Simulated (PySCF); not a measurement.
**Radial density of Po⁵²⁺ (polonium, charge +52)**

M06, [Ar] 3d10 4s2 4p2, high-spin 3P determinant. All numbers are calculated (PySCF 2.14, the spin-free X2C one-electron Hamiltonian (Gaussian nucleus), in an even-tempered Gaussian basis (18 s from 6.9 bohr⁻², ratio 2.5; 14 p from 9 bohr⁻², ratio 2.5; 8 d from 16 bohr⁻², ratio 2.5; 4 f from 43 bohr⁻², ratio 2.7; 4 g from 65 bohr⁻², ratio 2.7)).

| r (bohr) | 4πr²ρ (e/bohr) | 4πr²(ρα − ρβ) |
| --- | --- | --- |
| 0.0130 | 115.3 | 0.4870 |
| 0.0218 | 103.5 | 1.3143 |
| 0.0367 | 144.5 | 1.7106 |
| 0.0617 | 141.1 | 0.0788 |
| 0.104 | 121.6 | 2.5507 |
| 0.174 | 109.1 | 0.5561 |
| 0.293 | 27.64 | 6.8572 |
| 0.493 | 5.215 | 2.9120 |
| 0.830 | 0.01867 | 0.0073 |

Densities and radii are taken from the X2C orbitals without a picture-change correction, which distorts them close to the nucleus.

Spin-orbit coupling is strong in this species (close to jj coupling), so the high-spin LS determinant is a model state, not a physical level.

Run time: the PySCF run behind this took 7.5 s (wall time) on 2 threads of Arm Neoverse N1. The host was shared with other jobs, which can slow a run. Work shared with other runs, such as the integrals, isn't counted.
